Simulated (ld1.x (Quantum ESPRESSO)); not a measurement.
praseodymium (Pr): RRKJ pseudisation with LDA (PZ), scalar-relativistic reference atom.

Input for ld1.x (Quantum ESPRESSO) 7.5:

```
&input
   title='Pr', zed=59., rel=1, dft='PZ', iswitch=3,
   config='[Xe] 4f3 5d0 6s2 6p0',
   nld=4, rlderiv=2.65, eminld=-5.0, emaxld=5.0, deld=0.02
 /
 &inputp
   pseudotype=2, tm=.false., rho0=0.005, lloc=0,
   nlcc=.false.,
   file_pseudopw='Pr.UPF', file_wfcaegen='ae.wfc', file_wfcncgen='nc.wfc', file_beta='beta', file_chi='chi'
 /
4
5P  2  1   6.00   0.00  2.45  2.45  0.0
5D  3  2   0.00   0.00  2.45  2.45  0.0
4F  4  3   3.00   0.00  1.20  1.20  0.0
5S  1  0   2.00   0.00  2.45  2.45  0.0
 &test
   configts(1)='4f3 5s2 5p6 5d0 6s2 6p0'
 /
```

Command:

```bash
ld1.x < Pr.in > Pr.out
```

The program printed (shortened: banner, matrices, multipoles, cross overlaps and the repeated all-electron block are left out):

```
[... start of the log left out ...]

      Wfc   5P  rcut= 2.453  Estimated cut-off energy=       30.27 Ry
      This function has    0 nodes for 0 < r <    2.453

      Wfc   5D  rcut= 2.453  Estimated cut-off energy=       38.25 Ry
      This function has    0 nodes for 0 < r <    2.453

      Wfc   4F  rcut= 1.188  Estimated cut-off energy=      208.68 Ry
      This function has    0 nodes for 0 < r <    1.188

     ------------------- End of pseudopotential generation -------------------

     Computing logarithmic derivative in   2.66108

       Warning: n=4, l=3 expected 0 nodes, found 1
       Setting wfc to zero for this iteration
       (This warning will only be printed once per wavefunction)

       Warning: n=1, l=0 expected 0 nodes, found 1
       Setting wfc to zero for this iteration
       (This warning will only be printed once per wavefunction)

       Warning: n=2, l=1 expected 0 nodes, found 1
       Setting wfc to zero for this iteration
       (This warning will only be printed once per wavefunction)

       Warning: n=2, l=0 expected 1 nodes, found 0
       Setting wfc to zero for this iteration
       (This warning will only be printed once per wavefunction)

 %%%%%%%%%%%%%%%%%%%%%%%%%%%%%%%%%%%%%%%%%%%%%%%%%%%%%%%%%%%%%%%%%%%%%%%%%%%%%%
     Error in routine run_pseudo (1):
     Errors in PS-KS equation
 %%%%%%%%%%%%%%%%%%%%%%%%%%%%%%%%%%%%%%%%%%%%%%%%%%%%%%%%%%%%%%%%%%%%%%%%%%%%%%

     stopping ...
```

The run stopped because the pseudo-atom solver did not find the valence states with the expected number of nodes, which is the usual sign of a ghost state.

The run took about 1.1 s on one core of a shared server CPU.
